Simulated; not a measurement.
Reactions of CH₇B₂ClSi, SMILES `CBB([SiH3])Cl`.

Gas-phase electronic energies from the program, PBE0-D4/def2-TZVP geometries. CCSD(T)/CBS adds triple-zeta CCSD(T) − MP2 to the extrapolated MP2 energy (def2 sets, frozen cores). This one scheme is used for every species. Functionals use def2-TZVPP. def2 core potentials past Kr. For I outer-core shells are correlated without core-valence functions, which leaves a few kJ/mol of doubt a bond. One conformer a species, not always the lowest.

```tsv
reaction	MP2/CBS(def2) (kJ/mol)	ωB97X-V (kJ/mol)	CCSD(T)/CBS(def2) (kJ/mol)
`CBB([SiH3])Cl` + H₂O → `CBO` + `[SiH3]BCl`	-150	-153	-148
`CBB([SiH3])Cl` + `C=CCl` → `CB/C=C/Cl` + `[SiH3]BCl`	-43	-35	-37
`CBB([SiH3])Cl` + HI → `CBI` + `[SiH3]BCl`	-98	-80	-88
`CBB([SiH3])Cl` + `C=CC` → `C=C(C)BC` + `[SiH3]BCl`	-34	-26	-29
```

Largest T1 diagnostic: 0.014, for `[SiH3]BCl`.

Wall-clock times of runs on species here: PBE0-D4/def2-TZVP vibrational analysis (7 runs), 0.8 to 51 s each. They ran on 2 to 4 threads of AMD EPYC 7R13 or Intel Xeon Platinum 8488C (where recorded). Some shared hosts; development build.
